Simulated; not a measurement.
Valence configurations of Fr I (all share [Rn]). Method: scalar-relativistic Kohn-Sham, r2SCAN, spin-unpolarised, spherical densities, finite nucleus; meta-GGA in the generalised Kohn-Sham scheme; Fermi nuclear charge, rms radius 5.6951 fm; computed with a radial shooting solver on a logarithmic mesh with Libxc functionals. Energies are relative to 7s1; eigenvalues in eV.

| valence | E (eV) | e(5f) | e(6d) | e(7p) | e(7s) |
|---|---|---|---|---|---|
| 7s1 | 0.000 | - | - | - | -2.119 |
| 7s0.5 7p0.5 | 0.757 | - | - | -0.945 | -2.385 |
| 6d0.5 7s0.5 | 0.979 | - | -0.394 | - | -2.219 |
| 7p1 | 1.467 | - | - | -1.194 | - |
| 6d0.5 7p0.5 | 1.673 | - | -0.646 | -1.050 | - |
| 6d1 | 1.875 | - | -0.571 | - | - |
| 5f1 | 2.829 | -0.384 | - | - | - |

NIST lists [Rn] 7s1 as the ground configuration; this level of theory agrees among the configurations tried. The energies are those of spherical spin-averaged densities, not of single terms.

Run times: 7 timed runs behind this needed 0.14 to 0.57 s of wall time each (median 0.15 s), on one thread (processor not recorded).
